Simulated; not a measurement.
C₄H₁₃GaO, SMILES `C[O+](C)[GaH-]([CH3])[CH3]`. Total charge 0; spin multiplicity 1. All single points use the PBE0-D4/def2-TZVP geometry. It is one conformer, not always the lowest.

```xyz
19

C     1.668    0.370    1.202
O     0.419    0.698    0.616
C     0.368    2.046    0.181
Ga   -0.272   -0.749   -0.872
C    -2.053    0.048   -1.242
C    -0.192   -2.380    0.257
H     1.859    1.028    2.055
H     2.476    0.470    0.469
H     1.606   -0.662    1.540
H    -0.630    2.222   -0.215
H     1.112    2.227   -0.603
H     0.554    2.714    1.027
H     0.924   -0.454   -1.880
H    -2.003    0.951   -1.855
H    -2.669   -0.676   -1.783
H    -2.580    0.285   -0.314
H     0.825   -2.742    0.421
H    -0.748   -3.187   -0.231
H    -0.664   -2.210    1.229
```

Task: What is the dipole moment at B3LYP/def2-TZVPP? (Best estimate.)

Result: the program gave: 3.60 D, with components (1.59, 2.49, 2.05) D in this frame, pointing from negative to positive charge.

Task: And with PBE, r2SCAN, ωB97M-V? (Best estimate.)

Result: The calculation gave: PBE 3.47 D, r2SCAN 3.55 D, ωB97M-V 3.60 D.

Task: Give the Mulliken charges with B3LYP, r2SCAN, PBE in def2-TZVPP. (Estimate.)

Result: the program gave:
```tsv
atom	B3LYP	r2SCAN	PBE
C1	-0.15	-0.03	-0.15
O2	-0.26	-0.24	-0.18
C3	-0.15	-0.03	-0.15
Ga4	0.32	0.29	0.22
C5	-0.42	-0.34	-0.40
C6	-0.42	-0.34	-0.40
H7	0.11	0.07	0.10
H8	0.12	0.08	0.11
H9	0.13	0.09	0.12
H10	0.13	0.09	0.12
H11	0.12	0.08	0.11
H12	0.11	0.07	0.10
H13	-0.13	-0.12	-0.10
H14	0.08	0.05	0.08
H15	0.08	0.06	0.09
H16	0.08	0.06	0.08
H17	0.08	0.05	0.08
H18	0.08	0.06	0.09
H19	0.08	0.06	0.08
```

B3LYP here is the variant with VWN-RPA as its local correlation; programs differ in this.

Wall-clock times of runs on this molecule (19 atoms): PBE0-D4/def2-TZVPP single point, 9 s; B97M-V/def2-TZVPP single point, 13 s; wB97M-V/def2-TZVPP single point, 14 s; PBE0-D4/def2-TZVP relaxation, 16 s. They ran on one NVIDIA H100 GPU, with 2 threads (processor not recorded). Some GPUs were shared, so the times are rough. The program was a development build.
